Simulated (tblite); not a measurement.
Species: C7H13P.
Structure used (GFN2-xTB), in Å, numbered top down from 1:
```xyz
21
C7H13P angstrom
C     -2.5313    0.8615   -0.0251
C     -1.5757   -0.0536    0.0552
C     -1.7207   -1.4203   -0.5430
P     -0.0367    0.1643    1.0329
C      0.1252    2.0075    1.0574
C      1.1655   -0.1415   -0.3300
C      1.8237   -1.4863   -0.4336
C      2.6094   -0.3117    0.0467
H     -2.4499    1.8334    0.4293
H     -3.4501    0.6667   -0.5572
H     -0.9785   -1.5740   -1.3256
H     -2.7127   -1.5582   -0.9683
H     -1.5539   -2.1784    0.2219
H      1.1392    2.2477    1.3744
H     -0.5691    2.4278    1.7821
H     -0.0605    2.4341    0.0729
H      0.9510    0.3850   -1.2563
H      1.5526   -2.2412    0.2900
H      2.0327   -1.8820   -1.4171
H      3.3630    0.1093   -0.6024
H      2.8678   -0.2733    1.0952
```

Level: GFN2-xTB in tblite, geometry and Hessian alike; calculated harmonic values, unscaled, isolated species. Errors from tens to a few hundred cm⁻¹ against measured bands are possible. One conformer, not necessarily the lowest.

Harmonic wavenumbers (cm⁻¹): 43.4, 66.2, 113.6, 133.5, 185.8, 215.5, 220.5, 275.5, 284.3, 355.7, 377.0, 451.3, 627.9, 654.9, 688.2, 735.3, 806.4, 831.1, 869.7, 872.4, 887.2, 947.3, 965.9, 993.0, 1002.7, 1028.8, 1035.6, 1068.1, 1072.5, 1091.7, 1153.3, 1190.2, 1211.5, 1309.3, 1328.3, 1393.7, 1413.7, 1436.1, 1443.9, 1460.1, 1472.0, 1478.9, 1481.7, 1682.3, 2979.0, 2991.8, 2998.9, 3005.2, 3013.2, 3016.0, 3025.1, 3074.0, 3074.8, 3077.0, 3078.5, 3094.6, 3125.1.

A = 2511, B = 1345, C = 972.6 MHz; mass 128.075 u (most abundant isotopes); point group C1, symmetry number 1.

**Question.** What is the zero-point energy?

**Answer.** ½Σν̃ = 38955 cm⁻¹ = 111.38 kcal/mol.

**Question.** Entropy at 298.15 K, 1 bar (ideal gas, RRHO, classical rotation)?

**Answer.** Translation 40.48, rotation 28.97, vibration 31.03: S = 100.5 cal/(mol K).

**Question.** And Cp and H(298.15 K) − H(0)?

**Answer.** Cp = 40.34 cal/(mol K), of which vibrations give 32.39 (their classical limit is 57 R = 113.3); H(298.15 K) − H(0) = 7.25 kcal/mol without the zero-point energy, 4.88 from vibrations.

**Question.** How do the functions run with temperature in this model?

**Answer.** 
| T (K) | S (cal/(mol K)) | Cp (cal/(mol K)) | H − H(0) (kcal/mol) | G − H(0) (kcal/mol) | ln q(vib) |
| --- | --- | --- | --- | --- | --- |
| 100 | 69.9 | 19.7 | 1.34 | -5.65 | 1.84 |
| 200 | 86.7 | 29.7 | 3.82 | -13.51 | 4.65 |
| 300 | 100.7 | 40.5 | 7.32 | -22.90 | 7.43 |
| 500 | 126.4 | 60.8 | 17.55 | -45.65 | 12.93 |
| 800 | 159.6 | 80.4 | 38.99 | -88.72 | 20.91 |
| 1000 | 178.6 | 89.1 | 55.99 | -122.58 | 25.89 |

q(vib) and H(0) count from the zero-point level.

**Question.** What must be added to the electronic energy to get the Gibbs energy at 298.15 K and 1 bar?

**Answer.** ZPE + [H(298.15 K) − H(0)] − T·S = 111.38 + 7.25 − 29.96 = 88.67 kcal/mol.

**Question.** Which modes carry the vibrational entropy at 298.15 K?

**Answer.** 43.4 cm⁻¹: 5.10; 66.2 cm⁻¹: 4.26; 113.6 cm⁻¹: 3.21; 133.5 cm⁻¹: 2.89; 185.8 cm⁻¹: 2.27; 215.5 cm⁻¹: 2.00 cal/(mol K); the other 51 give 11.30 together.

Hindered rotation and anharmonicity are outside this model. Other conformers, if any are populated, would add a mixing term that is left out. The structure is chiral; the term R ln 2 for an equal mix with its mirror image is left out.
